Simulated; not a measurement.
`CCCCSC` + `SBS` → `CSBS` + `CCCCS`  (substitution at a C–S bond)

Calculated with an electronic-structure code (gas phase, PBE0-D4/def2-TZVP geometries, no zero-point term in ΔE). CBS: MP2 limit from def2 TZ/QZ plus the TZ coupled-cluster correction, frozen cores. Functionals use def2-TZVPP. One conformer a species, not always the lowest.

(1) Is it downhill or uphill in electronic energy at CCSD(T)/CBS, and by how much? (An estimate is asked.)

(2) What do these levels give: revPBE-D4, BLYP-D4, B97M-V, B2PLYP, r2SCAN, MP2/CBS(def2)? (Estimate.)

Largest T1 diagnostic among the species: 0.014.

## Answers

(1) The calculation gave: Nearly level: ΔE = +0.7 kcal/mol.

(2) The program gave: revPBE-D4 1.0, BLYP-D4 0.8, B97M-V 0.8, B2PLYP 0.2, r2SCAN 0.3, MP2/CBS(def2) 0.9 kcal/mol.

Leaving LDA and LC-ωPBE aside and taking each functional with its dispersion term where it has one, the values spread over 0.8 kcal/mol, from B2PLYP to revPBE-D4. LDA lies +1.2 kcal/mol from PBE without D4. In def2-TZVPP, CCSD(T) changes the Hartree–Fock value by +1.3 kcal/mol (the triples alone add +0.1 kcal/mol) and MP2 changes it by +1.5 kcal/mol.

Wall-clock times of runs on species here: PBE0-D4/def2-TZVP vibrational analysis (3 runs), 46 s to 4.7 min each. They ran on 2 to 4 threads of Arm Neoverse V1 or Intel Xeon Platinum 8259CL (where recorded). Some shared hosts; development build.
